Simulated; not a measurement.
Reactions of C₂H₈SiTe, SMILES `CC([SiH3])[TeH]`.

Calculated with an electronic-structure code (gas phase, PBE0-D4/def2-TZVP geometries, no zero-point term in ΔE). CCSD(T)/CBS adds triple-zeta CCSD(T) − MP2 to the extrapolated MP2 energy (def2 sets, frozen cores). This one scheme is used for every species, atoms too. Functionals use def2-TZVPP. B3LYP here is the variant with VWN-RPA as its local correlation; programs differ in this. Open shells (•) are unrestricted, without spin–orbit coupling. Spin–orbit coupling would lower the free atoms: a little for C, Si; strongly for Te. Elements past krypton have def2 core potentials. Bonds to Mg, Sn, Te are less sure, by a few kJ/mol each and by 10 to 20 or more in all where they break to atoms, as the def2 sets lack core-valence functions. One conformer a species, not always the lowest.

```json
{"reaction": "`CC([SiH3])[TeH]` + `[OH][Sn][OH]` → `[OH][Sn][O][SiH3]` + `CC[TeH]`", "B3LYP-D4 (eV)": "-1.17"}
{"reaction": "`CC([SiH3])[TeH]` + `[SiH3]CC=S` → `[SiH3][SiH2]CC=S` + `CC[TeH]`", "B3LYP-D4 (eV)": "-0.11"}
{"reaction": "`CC([SiH3])[TeH]` + `C[SiH2]O` → `O[SiH2]C[TeH]` + `CC[SiH3]`", "B3LYP-D4 (eV)": "-0.03"}
{"reaction": "`CC([SiH3])[TeH]` + `[OH][Mg][Cl]` → `[SiH3][O][Mg][Cl]` + `CC[TeH]`", "B3LYP-D4 (eV)": "-1.27"}
{"reaction": "`CC([SiH3])[TeH]` + `BN(C)C=C` → `BN([SiH3])C=C` + `CC(C)[TeH]`", "B3LYP-D4 (eV)": "-0.60"}
{"reaction": "`CC([SiH3])[TeH]` + `CCl` → `CC([SiH3])CCl` + H₂Te", "B3LYP-D4 (eV)": "0.02"}
{"reaction": "`CC([SiH3])[TeH]` + `CO[SiH3]` → `[SiH3]OC[TeH]` + `CC[SiH3]`", "B3LYP-D4 (eV)": "-0.01"}
{"reaction": "`CC([SiH3])[TeH]` + H–F → `CC(F)[SiH3]` + H₂Te", "B3LYP-D4 (eV)": "0.51"}
{"reaction": "`CC([SiH3])[TeH]` → 2 C• + 8 H• + Si• + Te•", "B3LYP-D4 (eV)": "40.89"}
{"reaction": "`CC([SiH3])[TeH]` + `[NH2][SnH2][OH]` → `[OH][SnH2][NH][SiH3]` + `CC[TeH]`", "B3LYP-D4 (eV)": "-0.71"}
```

Question: Give the CCSD(T)/CBS values in the same order. (An estimate is asked.)

Answer: the program gave: -1.10, -0.05, -0.01, -1.26, -0.63, 0.08, 0.07, 0.77, 41.08, -0.68 eV.

Largest T1 diagnostic: 0.018, for `[OH][Sn][OH]`.

Wall-clock times of runs on species here (2 to 14 atoms): PBE0-D4/def2-TZVPP single point (23 runs), 0.15 to 6.5 s each on 2 to 4 threads, plus one NVIDIA H100 GPU for one of the runs; CCSD(T)/def2-TZVPP single point (23 runs), 0.25 s to 11 min each on 2 to 4 threads, plus one NVIDIA H100 GPU for one of the runs. They ran on various AMD EPYC, Arm Neoverse and Intel Xeon processors (where recorded). Some hosts and some GPUs were shared, and the program was a development build.
